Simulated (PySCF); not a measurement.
## Frontier levels across methods

Compound: C5H5NSi.
Structure used (PBE0-D3(BJ)/def2-SVP), in Å, numbered top down from 1:
```xyz
12
C5H5NSi angstrom
C     -0.5588    2.4577    1.0052
C     -0.4743    1.4539    0.3212
Si    -0.2418   -0.0710   -0.6800
C     -1.4425   -1.3320   -0.1197
C     -2.2489   -2.1596    0.2598
N      1.3692   -0.7285   -0.5002
C      2.2763   -0.2510    0.2362
H     -0.6464    3.3456    1.6066
H     -0.4577    0.2339   -2.1170
H     -2.9618   -2.8932    0.5929
H      3.2682   -0.7382    0.2821
H      2.1586    0.6546    0.8689
```

Basis pcSseg-1 throughout (PySCF), one geometry. One conformer (not necessarily the lowest) at the PBE0-D3(BJ)/def2-SVP geometry, without solvent, vibrations or thermal averaging.

How do the orbital energies, the gap and the dipole change with the method?

| method | kind | HOMO (eV) | LUMO (eV) | gap (eV) | μ (D) | SCF cycles |
| --- | --- | --- | --- | --- | --- | --- |
| BLYP | GGA | -5.79 | -2.02 | 3.77 | 1.75 | 16 |
| PBE | GGA | -5.92 | -2.19 | 3.72 | 1.77 | 17 |
| B97-D | GGA | -5.93 | -2.07 | 3.86 | 1.80 | 17 |
| LDA | LDA | -6.02 | -2.44 | 3.58 | 1.82 | 16 |
| KT2 | GGA | -6.07 | -2.13 | 3.94 | 1.78 | 17 |
| mPW1PW91 | global hybrid | -7.35 | -1.09 | 6.27 | 1.97 | 14 |
| wB97X-D | range-separated hybrid | -9.21 | 0.79 | 10.00 | 2.03 | 14 |
| HF | Hartree–Fock | -10.71 | 2.97 | 13.67 | 2.36 | 12 |

The HOMO spans 4.92 eV, from BLYP down to HF, and the gap runs from 3.58 eV (LDA) to 13.67 eV (HF). Over the methods BLYP (0 %), PBE (0 %), B97-D (0 %), LDA (0 %), KT2 (0 %), mPW1PW91 (25 %), HF (100 %), a straight line through the gap against the share of exact exchange rises by 0.99 eV for each 10 % (correlation coefficient 1.000). The dipole ranges from 1.75 D (BLYP) to 2.36 D (HF). This basis has no diffuse functions.

Run times: 8 timed runs behind this (inputs of 12 atoms) needed 7.3 to 22 s of wall time each (median 19 s), on one thread of Arm Neoverse V1. For example: HF/pcSseg-1 NMR shielding, 7.3 s; mPW1PW91/pcSseg-1 NMR shielding, 15 s; wB97X-D/pcSseg-1 NMR shielding, 18 s; BLYP/pcSseg-1 NMR shielding, 20 s; B97-D/pcSseg-1 NMR shielding, 21 s; KT2/pcSseg-1 NMR shielding, 22 s. Each time covers all that its run computed. The hosts were shared with other jobs, which can slow a run.
